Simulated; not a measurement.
Computed with an electronic-structure code on PBE0-D4/def2-TZVP structures; ΔE is electronic, products minus reactants. CCSD(T)/CBS is the MP2 limit (def2-TZVPP, def2-QZVPP) plus CCSD(T) − MP2 in def2-TZVPP, frozen cores. Functionals use def2-TZVPP. One conformer a species, not always the lowest.

`BBC[SiH3]` + `N=C(O)F` → `OBC[SiH3]` + `BC(=N)F`  (formal exchange of groups at a B–B bond)

`BBC[SiH3]`:

```xyz
12

B     0.859    1.747   -1.007
B     1.002    0.226   -0.404
C     0.375   -0.359    0.882
Si   -1.305   -1.078    0.391
H    -0.043    2.075   -1.729
H     1.692    2.587   -0.802
H     1.626   -0.538   -1.103
H     0.151    0.367    1.669
H     0.930   -1.203    1.303
H    -1.162   -2.060   -0.715
H    -1.902   -1.767    1.565
H    -2.224    0.004   -0.048
```

`N=C(O)F`:

Cartesian coordinates in Å:
```
N -0.769 0.596 -0.438
C 0.031 -0.100 0.221
O 1.181 -0.579 -0.225
F -0.123 -0.483 1.480
H -1.586 0.852 0.104
H 1.266 -0.286 -1.141
```

`OBC[SiH3]`:

Z-matrix (Å, degrees):
```
C
B 1 1.552
Si 1 1.880 2 110.9
H 1 1.095 2 111.3 3 -117.5
H 1 1.095 2 112.1 3 119.8
O 2 1.358 1 119.0 3 -96.6
H 2 1.205 1 121.8 3 81.3
H 3 1.488 1 110.6 2 -57.6
H 3 1.488 1 110.5 2 -177.4
H 3 1.487 1 110.7 2 62.4
H 6 0.960 2 113.1 1 177.8
```

`BC(=N)F`:

```xyz
7

B    -0.010    0.805    0.554
C     0.375   -0.517   -0.182
N    -0.356   -1.169   -0.967
F     1.654   -0.905   -0.077
H     0.764    1.708    0.592
H    -1.111    0.910    0.998
H    -1.315   -0.831   -0.918
```

```json
{"level": "revPBE", "ΔE (kcal/mol)": "-36.4"}
{"level": "CCSD(T)/def2-SVP", "ΔE (kcal/mol)": "-40.4"}
```

(1) What does CCSD(T)/CBS give? (An estimate is asked.)

(2) What do rigid-rotor, harmonic-oscillator terms from PBE0-D4/def2-TZVP frequencies (298.15 K, 1 bar) make of the CCSD(T)/CBS value? (Estimate.)

Largest T1 diagnostic among the species: 0.014.

Results:

(1) The program gave: -40.8 kcal/mol. The listed levels differ from it by 4.4, 0.4 kcal/mol.

(2) Computed: ΔZPE = +0.7 kcal/mol, ΔH = -40.1 kcal/mol, ΔS = 2 J/(mol·K), ΔG = -40.2 kcal/mol.

In def2-TZVPP, CCSD(T) changes the Hartree–Fock value by −1.8 kcal/mol (the triples alone add −0.4 kcal/mol) and MP2 changes it by −2.7 kcal/mol. Leaving LDA and LC-ωPBE aside and taking each functional with its dispersion term where it has one, the values, not all of them listed here, spread over 4.7 kcal/mol, from B2PLYP to PBE0-D4. LDA lies +1.5 kcal/mol from PBE without D4.

CCSD(T)/CBS has its own doubt, a few kJ/mol and more with outer-core shells, so smaller differences from it don't rank the levels.

Wall-clock times of runs on species here (6 to 12 atoms): PBE0-D4/def2-TZVPP single point (4 runs), 1.2 to 4.3 s each; LC-wPBE/def2-TZVPP single point (4 runs), 1.2 to 4.6 s each; CCSD(T)/def2-SVP single point (4 runs), 1.6 to 4.6 s each; PBE0-D4/def2-TZVP relaxation (4 runs), 15 s to 2.3 min each; PBE0-D4/def2-TZVP vibrational analysis (4 runs), 36 s to 3.5 min each; CCSD(T)/def2-TZVPP single point (4 runs), 21 s to 9.7 min each. They ran on 2 threads of various Arm Neoverse and Intel Xeon processors. The hosts were shared, so the times are rough. The program was a development build.
